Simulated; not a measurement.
RuCp(CO)2(eta1-allyl) (C₁₀H₁₀O₂Ru). The state is a singlet with charge 0. Geometry PBE-D4/def2-SVP; atoms count from 1.

Cartesian coordinates in Å:
```
Ru 0.275 0.235 0.534
C 2.348 0.940 1.207
C 1.626 2.072 0.727
C 1.341 1.859 -0.676
C 1.905 0.598 -1.047
C 2.516 0.015 0.108
H 2.719 0.797 2.230
H 1.345 2.956 1.313
H 0.819 2.556 -1.343
H 1.852 0.141 -2.043
H 3.050 -0.942 0.144
C -1.368 1.019 0.887
O -2.378 1.557 1.110
C -0.022 -1.068 1.818
O -0.154 -1.870 2.656
C -0.687 -1.005 -0.961
C -1.954 -1.657 -0.553
C -3.190 -1.305 -0.965
H 0.091 -1.760 -1.198
H -0.840 -0.344 -1.838
H -1.860 -2.493 0.165
H -3.345 -0.473 -1.672
H -4.089 -1.829 -0.603
```

In the def2 sets Ru takes a core potential; there is no spin–orbit coupling. Single mean-field runs in def2-TZVP are fitted with def2-universal-jkfit. The restricted singlet is unstable towards broken spin symmetry in Hartree–Fock (as tested in another run); at PBE0-D4/def2-TZVP this wasn't settled.

Estimate the Mulliken populations from the PBE0/def2-TZVP orbitals of the program.


```csv
atom,charge (e),d electrons
Ru1,0.52,6.57
C2,-0.16,–
C3,-0.16,–
C4,-0.19,–
C5,-0.10,–
C6,-0.19,–
H7,0.16,–
H8,0.15,–
H9,0.16,–
H10,0.15,–
H11,0.15,–
C12,0.00,–
O13,-0.15,–
C14,-0.04,–
O15,-0.15,–
C16,-0.32,–
C17,-0.14,–
C18,-0.30,–
H19,0.13,–
H20,0.12,–
H21,0.12,–
H22,0.11,–
H23,0.12,–
```
Mulliken values and Mayer orders depend strongly on the basis.

And the Mayer bond orders between bonded heavy atoms (over 0.3)?

Ru1–C2 0.36 (2.29 Å); Ru1–C3 0.36 (2.29 Å); Ru1–C4 0.38 (2.29 Å); Ru1–C5 0.30 (2.30 Å); Ru1–C6 0.38 (2.29 Å); Ru1–C12 1.16 (1.85 Å); Ru1–C14 1.18 (1.85 Å); Ru1–C16 0.82 (2.17 Å); C2–C3 1.33 (1.43 Å); C2–C6 1.19 (1.45 Å); C3–C4 1.18 (1.45 Å); C4–C5 1.28 (1.43 Å); C5–C6 1.28 (1.43 Å); C12–O13 2.21 (1.17 Å); C14–O15 2.19 (1.17 Å); C16–C17 1.06 (1.48 Å); C17–C18 1.92 (1.35 Å).
